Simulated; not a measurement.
Acid–base and redox partners of C=CC#N. Gas-phase values, no solvent. One relaxed conformer stands for each flexible species; it need not be the lowest. Strings in code marks are SMILES.

Quantity: electronic energy of isomers of C3H4N (charge +1) relative to `C=CC#[NH+]`, in kJ/mol. The restricted reference of `C[CH+]C#N` is unstable towards unrestricted orbitals.

Case: `C[CH+]C#N` (not the most basic site). Geometry of `[CH+](C#N)C` (charge +1, multiplicity 1, Å):

```xyz
8

C     -0.9081    -0.2718     0.0416
C      0.2971     0.4896     0.0521
C      1.5568    -0.0511    -0.1556
N      2.6191    -0.5011    -0.3293
H     -1.6100     0.2232    -0.6655
H     -0.8070    -1.3365    -0.1424
H     -1.4538    -0.0470     0.9845
H      0.2597     1.5675     0.2322
```

**Question.** What electronic energy of isomers of C3H4N (charge +1) relative to `C=CC#[NH+]` does frozen-core CCSD(T)/cc-pVTZ // r2SCAN-D4/def2-TZVP give?

**Answer.** 183.2 kJ/mol.
